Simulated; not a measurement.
Reaction (cleavage of the Si–Si bond): `FC1(F)C[SiH]1[SiH3]` + `NC(N)=O` → `NC(=O)N[SiH3]` + `FC1(F)C[SiH2]1`

Program: an electronic-structure code. Geometries: PBE0-D4/def2-TZVP. ΔE: electronic, gas phase. CCSD(T)/CBS adds triple-zeta CCSD(T) − MP2 to the extrapolated MP2 energy (def2 sets, frozen cores). Functionals use def2-TZVPP. B3LYP here is the variant with VWN-RPA as its local correlation; programs differ in this. One conformer a species, not always the lowest.

Question: Is it downhill or uphill in electronic energy at CCSD(T)/CBS, and by how much? (Best estimate.)

Answer: Computed: Downhill: ΔE = -9.8 kcal/mol.

Question: What do these levels give: PBE-D4, PBE0-D4, B3LYP-D4, ωB97M-V, PBE0, HF/def2-TZVPP, MP2/def2-TZVPP, SCS-MP2/def2-TZVPP, HF/def2-QZVPP, SCS-MP2/def2-QZVPP, HF/CBS(def2), MP2/CBS(def2)? (Best estimate.)

Answer: Computed: PBE-D4 -4.7, PBE0-D4 -6.1, B3LYP-D4 -9.1, ωB97M-V -10.5, PBE0 -6.1, HF/def2-TZVPP -13.2, MP2/def2-TZVPP -11.1, SCS-MP2/def2-TZVPP -11.8, HF/def2-QZVPP -13.6, SCS-MP2/def2-QZVPP -12.0, HF/CBS(def2) -13.7, MP2/CBS(def2) -11.3 kcal/mol.

Largest T1 diagnostic among the species: 0.014.

From PBE to PBE0 (25 % exact exchange), in def2-TZVPP and without D4, ΔE moves by −1.5 kcal/mol. In def2-TZVPP, CCSD(T) changes the Hartree–Fock value by +3.5 kcal/mol (the triples alone add +0.6 kcal/mol) and MP2 changes it by +2.0 kcal/mol.

Wall-clock times of runs on species here (8 to 12 atoms): PBE-D4/def2-TZVPP single point (4 runs), 1.1 to 3.7 s each on 2 to 4 threads, plus one NVIDIA H100 GPU for one of the runs; PBE0-D4/def2-TZVP vibrational analysis (2 runs), 42 s to 3.2 min each on 2 to 4 threads. They ran on various AMD EPYC and Arm Neoverse processors. The hosts and some GPUs were shared, and the program was a development build.
